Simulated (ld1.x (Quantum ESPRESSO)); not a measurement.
## Lr (Z = 103): excitation energies, all-electron against TM

- Element: lawrencium (Lr)
- Generator: ld1.x (Quantum ESPRESSO) 7.5
- Type: norm-conserving Troullier–Martins (Kleinman–Bylander form)
- Functional: PBE
- Relativity: scalar-relativistic
- Frozen core: [Xe] 4f14 5d10 6s2
- Valence charge: 23
- Reference configuration: 5f14 6p6 6d0 7s2 7p0 (charge +1)
- Partial waves: 6p (bound): rc 2.05 bohr; 6d (bound, empty): rc 3.30 bohr; 5f (bound): rc 1.40 bohr; 7s (bound): rc 2.70 bohr
- Local potential: the s channel
- Core correction: none

Energies are relative to the spin-unpolarised reference configuration 5f14 6p6 6d0 7s2 7p0; without spin polarisation the order of configurations can differ from experiment.

```csv
valence configuration,charge,ΔE all-electron (eV),error AE − PS (meV)
5f14 6p6 6d0 7s2 7p1,0,-3.862,-239
5f14 6p6 6d0 7s1 7p0,+2,14.817,-6.4
5f14 6p6 6d0 7s0 7p0,+3,36.722,-17
5f14 6p6 6d0 7s2 7p0.5,+0.5,-2.438,-152
5f14 6p5 6d0 7s2 7p1,+1,33.827,-788
5f14 6p6 6d0.5 7s1.5 7p1,0,-2.038,-229
5f13 6p6 6d1 7s2 7p0,+1,13.714,-506
```

ld1.x printed “convergence not achieved” for 4 of the counted tests; their residual had stalled under 1e-8, short of the target of 1e-14.

The run behind this took 4.4 s of wall time on one thread (processor not recorded).
